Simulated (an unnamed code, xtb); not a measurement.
One start, two levels: S2Si3, start arrangement: trigonal bipyramid, atoms in the order Si-S-S-Si-Si.

```xyz
5

Si    -0.0648     0.9035    -0.8293
S     -0.9776    -0.2685     0.6932
S      1.0424    -0.6350     0.1360
Si     0.5390     1.1425     1.2026
Si    -0.5390    -1.1425    -1.2026
```
Charge 0, spin multiplicity 1.

With GFN2-xTB in xtb 6.7.1 the first stationary point (minimum) lies 446.7 kJ/mol below the start; the atoms rearrange to a network that is three-dimensional, 8 bonds (2 S with 3 neighbours, 2 Si with 3 neighbours, 1 Si with 4 neighbours); point group C2v.

Task: What does PBE-D3(BJ)/def2-TZVP, restricted as run in the unnamed code give from the same start?

Result: The same kind of cage, with somewhat different distances: the first stationary point (minimum) lies 509.7 kJ/mol below the start; the atoms rearrange to a network that is three-dimensional (as with GFN2-xTB, the S–S bond of the start opens and each S stays bonded to all three Si); point group C2v.
Si–S distances (Å): Si1–S2 2.413, Si1–S3 2.413, S2–Si4 2.263, S2–Si5 2.263, S3–Si4 2.263, S3–Si5 2.263; angles (°): S2–Si1–S3 78.9, Si1–S2–Si4 63.9, Si1–S2–Si5 63.9, Si4–S2–Si5 94.7, Si1–S3–Si4 63.9, Si1–S3–Si5 63.9, Si4–S3–Si5 94.7, S2–Si4–S3 85.3, S2–Si5–S3 85.3. The multiplicity was held at 1; other spin states were not compared, and one may lie lower. Bonds are judged by distance (1.2 times the sum of covalent radii, 1.32 for bridging hydrogen, 1.5 where pieces are held stiffly; atoms across a flat four-ring of two O, N, S or halogen bridges, and doubly bridged s-block atoms, are not joined).
